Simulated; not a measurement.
Values are calculated unless marked as measured or tabulated.
Q: Md2+, configuration [Xe] 4f14 5d10 5f13 6s1.5 6p6 6d0.5 (fractional occupations, a model configuration). Level of theory: Dirac Kohn-Sham, BLYP, spin-unpolarised, spherical densities, finite nucleus; open shells fill j = l - 1/2 first; Fermi nuclear charge, rms radius 5.89 fm (estimated from 0.836 A^(1/3) + 0.57 fm) (a radial shooting solver on a logarithmic mesh with Libxc functionals). Some entries of the table are withheld. Estimate them.

orbital  occ.  eigenvalue (hartree)  <r> (bohr)  r(max) (bohr)
1s1/2       2             -5357.761     0.01181       0.006778
2s1/2       2             -1038.510     0.04865        0.04183
2p1/2       2             -1006.468     0.03877        0.02891
2p3/2       4             -780.1015     0.05030        0.03909
3s1/2       2             -270.0564      0.1274         0.1188
3p1/2       2             -254.9926      0.1188         0.1092
3p3/2       4             -201.5767      0.1394         0.1292
3d3/2       4             -177.8473      0.1195        0.09854
3d5/2       6             -167.6644      0.1254         0.1037
4s1/2       2             -72.73282      0.2746            (1)
4p1/2       2             -65.66592      0.2712         0.2583
4p3/2       4             -51.10117      0.3103         0.2959
4d3/2       4             -39.94576      0.3037         0.2824
4d5/2       6             -37.37526      0.3148         0.2927
4f5/2       6                   (2)      0.2971         0.2437
4f7/2       8                   (3)      0.3024         0.2481
5s1/2       2             -17.19507      0.5567         0.5345
5p1/2       2             -14.24820      0.5724         0.5445
5p3/2       4             -10.44108      0.6546         0.6191
5d3/2       4              -6.12848      0.7140         0.6538
5d5/2       6              -5.56781      0.7421         0.6771
6s1/2     1.5              -2.86599       1.228          1.120
6p1/2       2              -1.98326       1.365          1.210
6p3/2       4              -1.39848       1.644          1.432
5f5/2       6              -0.84916       1.050         0.7966
5f7/2       7              -0.76904       1.089         0.8140
6d3/2     0.5              -0.52837       2.520          2.000
6d5/2       0              -0.49703       2.664          2.125

A: 
(1) 4s1/2 r(max) (bohr): 0.2633
(2) 4f5/2 eigenvalue (hartree): -22.67164
(3) 4f7/2 eigenvalue (hartree): -21.95336

Cost: the run behind this took 0.2 s (wall time) on one thread (processor not recorded).
